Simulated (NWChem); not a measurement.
System meant: C2H4ClCu; SMILES of its parts C=C.[Cu][Cl]

Here is an NWChem input.

```
start job
memory heap 200 mb stack 900 mb global 1100 mb
geometry units angstroms noautoz
  Cu     0.000000     0.000000    -0.060214
  Cl     0.000000     0.000000     2.038890
  C      0.000000     0.685244    -1.988089
  C      0.000000    -0.685244    -1.988089
  H     -0.931078     1.253803    -2.087569
  H      0.931078     1.253803    -2.087569
  H      0.931078    -1.253803    -2.087569
  H     -0.931078    -1.253803    -2.087569
end
basis spherical
  * library def2-svp
end
dft
  xc pbe0
  iterations 4
  mulliken
end
task dft energy
```

End of the output:

```
    Atom       Charge   Shell Charges
 -----------   ------   -------------------------------------------------------
    1 Cu  29    28.89   2.00  2.00  1.95  0.47  0.14  5.99  5.90  0.69  7.60  2.15  0.00
    2 Cl  17    17.23   2.00  1.96  1.04  0.84  5.82  2.22  3.35  0.01
    3 C    6     6.06   1.97  0.60  0.32  1.86  1.23  0.07
    4 C    6     6.06   1.97  0.60  0.32  1.86  1.23  0.07
    5 H    1     0.94   0.62  0.25  0.07
    6 H    1     0.94   0.62  0.25  0.07
    7 H    1     0.94   0.62  0.25  0.07
    8 H    1     0.94   0.62  0.25  0.07

 center of mass
 --------------
 x =   0.00000000 y =   0.00000000 z =   0.14918299

 moments of inertia (a.u.)
 ------------------
         980.624679501206           0.000000000000           0.000000000000
           0.000000000000         930.229972937922           0.000000000000
           0.000000000000           0.000000000000          75.354725805567

     Multipole analysis of the density
     ---------------------------------

     L   x y z        total         alpha         beta         nuclear
     -   - - -        -----         -----         ----         -------
     0   0 0 0     -0.000000    -31.000000    -31.000000     62.000000

     1   1 0 0     -0.000000     -0.000000     -0.000000      0.000000
     1   0 1 0     -0.000000     -0.000000     -0.000000      0.000000
     1   0 0 1     -2.163799     -1.081899     -1.081899     -0.000000

     2   2 0 0    -27.058821    -19.720966    -19.720966     12.383112
     2   1 1 0      0.000000      0.000000      0.000000      0.000000
     2   1 0 1     -0.000000     -0.000000     -0.000000      0.000000
     2   0 2 0    -26.822864    -34.699975    -34.699975     42.577085
     2   0 1 1     -0.000000     -0.000000     -0.000000      0.000000
     2   0 0 2    -31.659885   -257.999980   -257.999980    484.340074

 ------------------------------------------------------------------------
 dft energy failed                                                                                  0
 ------------------------------------------------------------------------
 ------------------------------------------------------------------------
  current input line :
    21: task dft energy
 ------------------------------------------------------------------------
 ------------------------------------------------------------------------
 This type of error is most commonly associated with calculations not reaching convergence criteria
 ------------------------------------------------------------------------
 For more information see the NWChem manual at https://nwchemgit.github.io

0:dft energy failed:Received an Error in Communication
```

Can this run be used? If not, why, and what is the fix?

Convergence was not reached. Cause: the SCF was allowed too few iterations. This input runs:
```
start job
memory heap 200 mb stack 900 mb global 1100 mb
geometry units angstroms noautoz
  Cu     0.000000     0.000000    -0.060214
  Cl     0.000000     0.000000     2.038890
  C      0.000000     0.685244    -1.988089
  C      0.000000    -0.685244    -1.988089
  H     -0.931078     1.253803    -2.087569
  H      0.931078     1.253803    -2.087569
  H      0.931078    -1.253803    -2.087569
  H     -0.931078    -1.253803    -2.087569
end
basis spherical
  * library def2-svp
end
dft
  xc pbe0
  iterations 150
  mulliken
end
task dft energy
```
It converges to -2178.45425 Ha (PBE0/def2-SVP).
